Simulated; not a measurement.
Reactions of H$_{7}$NSeSi$_{2}$, SMILES `[SiH3]N[SiH2][SeH]`.

Calculated with an electronic-structure code (gas phase, PBE0-D4/def2-TZVP geometries, no zero-point term in ΔE). CCSD(T)/CBS adds triple-zeta CCSD(T) − MP2 to the extrapolated MP2 energy (def2 sets, frozen cores). This one scheme is used for every species. Functionals use def2-TZVPP. def2 core potentials past Kr. For Se, Sn outer-core shells are correlated without core-valence functions, which leaves a few kJ/mol of doubt a bond. Scalar relativity is left out up to krypton. Each species was taken in one conformer, which may not be the lowest.

| reaction | CCSD(T)/CBS(def2) (kcal/mol) |
| --- | --- |
| `[SiH3]N[SiH2][SeH]` + `C#CN` → `C#CN[SiH3]` + `N[SiH2][SeH]` | 1.0 |
| `[SiH3]N[SiH2][SeH]` + HCl → `Cl[SiH2][SeH]` + `N[SiH3]` | -5.7 |
| `[SiH3]N[SiH2][SeH]` + `C[O][SnH3]` → `[SiH3]N[SiH3]` + `C[O][SnH2][SeH]` | -4.7 |
| `[SiH3]N[SiH2][SeH]` + `FC1(S)C=N1` → `FC1([SeH])C=N1` + `[SiH3]N[SiH2]S` | 1.3 |
| `[SiH3]N[SiH2][SeH]` + `O[SiH3]` → `[SiH3]N[SiH2]O[SiH3]` + H₂Se | ? |
| `[SiH3]N[SiH2][SeH]` + H–F → `F[SiH2][SeH]` + `N[SiH3]` | ? |
| `[SiH3]N[SiH2][SeH]` + `CC(F)=C=N` → `F[SiH2]N[SiH3]` + `CC([SeH])=C=N` | -37.1 |
| `[SiH3]N[SiH2][SeH]` + `CCBS` → `SB[SiH2][SeH]` + `CCN[SiH3]` | ? |
| `[SiH3]N[SiH2][SeH]` + `N[SiH2][AlH2]` → `N[SiH2][AlH][SeH]` + `[SiH3]N[SiH3]` | -14.4 |
| `[SiH3]N[SiH2][SeH]` + `CC(=O)[SiH2]N` → `N[SiH2]C(=O)[SeH]` + `C[SiH2]N[SiH3]` | 9.9 |

Question: Fill in the missing values. (An estimate is asked.)

Answer: the program gave: `[SiH3]N[SiH2][SeH]` + `O[SiH3]` → `[SiH3]N[SiH2]O[SiH3]` + H₂Se: -13.6 kcal/mol; `[SiH3]N[SiH2][SeH]` + H–F → `F[SiH2][SeH]` + `N[SiH3]`: -15.6 kcal/mol; `[SiH3]N[SiH2][SeH]` + `CCBS` → `SB[SiH2][SeH]` + `CCN[SiH3]`: +34.5 kcal/mol.

Largest T1 diagnostic: 0.014, for `N[SiH2]C(=O)[SeH]`.

Wall-clock times of runs on species here (2 to 14 atoms): PBE0-D4/def2-TZVPP single point (29 runs), 0.15 to 10 s each on 2 to 4 threads, plus one NVIDIA H100 GPU for one of the runs; PBE0-D4/def2-TZVP vibrational analysis (22 runs), 1.2 s to 7.6 min each on 2 to 4 threads, plus one NVIDIA H100 GPU for one of the runs. They ran on various AMD EPYC, Arm Neoverse and Intel Xeon processors (where recorded). Some hosts and some GPUs were shared, and the program was a development build.
